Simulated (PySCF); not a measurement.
Geometry (Å), atoms numbered from 1 in this order:
```xyz
18

Zr   -0.3587   -0.5848   -1.6722
C     0.3016    0.3882    0.5164
C     1.2263    1.5726    0.5909
O     1.0332    2.3193    1.7600
C    -1.1171    0.4516    0.4597
C    -1.6216   -0.8692    0.4499
C    -0.5200   -1.7610    0.5157
C     0.6617   -0.9862    0.5687
H     2.2694    1.2234    0.4727
H     1.0269    2.2597   -0.2461
H     1.2225    1.7508    2.5142
H    -1.7048    1.3673    0.4130
H    -2.6707   -1.1572    0.3807
H    -0.5770   -2.8488    0.5082
H     1.6812   -1.3698    0.6034
Cl    1.8682   -0.5654   -2.4455
Cl   -1.3827    1.2873   -2.6681
Cl   -1.3948   -2.4610   -2.6439
```

Geometry: PBE0-D3(BJ)/def2-SVP; GIAO shifts from PySCF 2.14.0 with density-fitted response routines, gas phase, scalar relativity only through the core potential, averaged over equivalent atoms.

At KT2/pcSseg-1 (def2-TZVP on Zr) (266 basis functions, 5 min wall time on 1 thread of an Intel Xeon, shared host):
```csv
atoms,δ (ppm)
C2,128.8
C5/C8,113.9
C6/C7,111.7
C3,64.1
O4,70.5
H12/H15,6.64
H13/H14,6.36
H9/H10,4.61
H11,0.24
Cl16/Cl17/Cl18,494.1
```

Referencing at the same level of theory: 13C (183.22 ppm), 1H (31.18 ppm) against TMS; 17O (330.66 ppm) vs H2O; 35Cl (942.74 ppm) against HCl.

Problem. Predict the values at PBE0/pcSseg-1 (def2-TZVP on Zr) on the same geometry.

Solution. 
```tsv
atoms	δ at PBE0/pcSseg-1 (def2-TZVP on Zr)	change
C2	137.3	+8.5
C5/C8	123.7	+9.8
C6/C7	120.8	+9.1
C3	62.1	-2.0
O4	57.3	-13.2
H12/H15	6.86	+0.22
H13/H14	6.55	+0.19
H9/H10	4.50	-0.11
H11	0.32	+0.08
Cl16/Cl17/Cl18	457.8	-36.3
```

References, each an isolated molecule treated in the same way: 13C (σref 184.41), 1H (σref 31.27) against TMS; 17O (σref 334.56) against H2O; 35Cl (σref 943.27) against HCl.

The largest change is at Cl16/Cl17/Cl18 (chlorine bonded to Zr). Cost: 266 basis functions, 4.4 min wall time on 1 thread of an Intel Xeon, shared host. The order of the carbon signals is the same at both levels.

Zr is described by an effective core potential, so it has no shielding of its own here; spin–orbit effects on the atoms bonded to it, which can be large, are absent, and the values of these neighbours are rough. The averaged Cl atoms aren't alike in the static structure (σ from 429 to 459 ppm); the average presumes fast exchange among these sites. Experimental scales use liquid or dissolved standards, which lie at an offset from isolated H2O (liquid H2O: subtract about 36 ppm).
